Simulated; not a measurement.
**A barrier at the coupled-cluster level**

Start structure (CH$_{9}$BFN, closed shell), relaxed at PBE0-D4/def2-TZVP:

B1  (-0.224, -0.986, 0.326)
C2  (0.806, 0.054, 1.005)
H3  (0.327, -1.937, -0.194)
H4  (-1.114, -1.332, 1.078)
H5  (-0.380, 0.161, -1.590)
N6  (-1.015, -0.247, -0.908)
H7  (0.925, 1.684, -0.318)
F8  (0.624, 2.127, -1.084)
H9  (0.339, 0.987, 1.358)
H10  (1.681, 0.291, 0.376)
H11  (1.242, -0.393, 1.903)
H12  (-1.603, 0.510, -0.572)
H13  (-1.609, -0.920, -1.380)
(Å)

The step: CH₅B ([BH2][CH3]) + NH₃ + HF → BNH₄ ([BH2][NH2]) + CH₄ + HF; bonds formed: C2–H7, H5–F8; dative contacts that become bonds: B1–N6; bonds broken: B1–C2, H5–N6, H7–F8. Program: an electronic-structure code. Basis: def2-TZVPP and def2-QZVPP. Cores are frozen in the correlated methods. Extrapolation: Hartree–Fock as exp(−7.88 √X), correlation as X^−2.97. Energies below are by CCSD(T) at an estimated basis limit (MP2 extrapolated from triple and quadruple zeta, plus CCSD(T) − MP2 in triple zeta).

**Question.** What are the electronic barrier and the energy of the step, from the start structure to the end structure? (An estimate is asked for; the value comes from the calculation.)

**Answer.** Computed: Barrier 32.55 kcal/mol; step energy -8.36 kcal/mol (downhill); reverse barrier, their difference, 40.92 kcal/mol. Barrier and step energy count from the start structure, the reverse barrier from the end structure.

The saddle point: One imaginary mode of 876i cm⁻¹.
```csv
pair,start (Å),saddle (Å),end (Å)
B1–N6,1.64,1.56,1.40
C2–H7,2.10,1.22,1.09
H5–F8,2.27,1.28,0.94
B1–C2,1.61,1.88,3.65
H5–N6,1.02,1.15,1.89
H7–F8,0.93,1.43,2.61
```

Zero-point energy (harmonic, PBE0-D4): ZPE is 69.74 kcal/mol at the start and 67.01 kcal/mol at the saddle, so the barrier goes from 32.55 to 29.83 kcal/mol.

T1 diagnostic: at most 0.012.

Labels in which every atom is bracketed show which atoms are joined, not bond orders.

For scale, one of the runs: CCSD(T)/def2-TZVPP, 250 basis functions, launched by `dft run in.yaml --threads 4 --pin off --events-out ev --progress --plain --max-ram 9574MiB`. Time: 2.5 min of wall clock on 4 CPU threads of an Intel Xeon; the host was shared. Peak host memory: 5.7 GiB.
